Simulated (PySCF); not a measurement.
Intended: I$_{2}$Pb, charge +1, doublet, geometry from GFN2-xTB (such geometries of metal compounds can be far from the true shape) (a state made from the parent by changing its charge; the spin is typed, not shown lowest) (core potentials on I, Pb), SCAN/def2-SV(P) (PySCF).

Input for PySCF:
```python
from pyscf import gto, scf, dft

mol = gto.Mole()
mol.atom = '''
    Pb   -0.010840   -0.009326    1.230509
    I     0.875263   -1.530239   -0.955918
    I    -0.858491    1.544667   -0.947889
'''
mol.basis = 'def2-sv(p)'
mol.ecp = {'I': 'def2-sv(p)', 'Pb': 'def2-sv(p)'}
mol.spin = 1
mol.verbose = 3
mol.build()

mf = dft.UKS(mol)
mf.xc = 'scan'
mf.kernel()
```

Output, abridged:

```
Traceback (most recent call last):
  File "input.py", line 13, in <module>
  File "site-packages/pyscf/gto/mole.py", line 2604, in build
  File "site-packages/pyscf/gto/mole.py", line 2392, in nelec
RuntimeError: Electron number 72 and spin 1 are not consistent
Note mol.spin = 2S = Nalpha - Nbeta, not 2S+1
```

What went wrong, and how is it mended?

The charge was left out. The run stops with an error: `RuntimeError: Electron number 72 and spin 1 are not consistent`. Mend: charge=1.
```diff
 mol.ecp = {'I': 'def2-sv(p)', 'Pb': 'def2-sv(p)'}
+mol.charge = 1
 mol.spin = 1
```
The mended run converges to -788.35455 Eh.
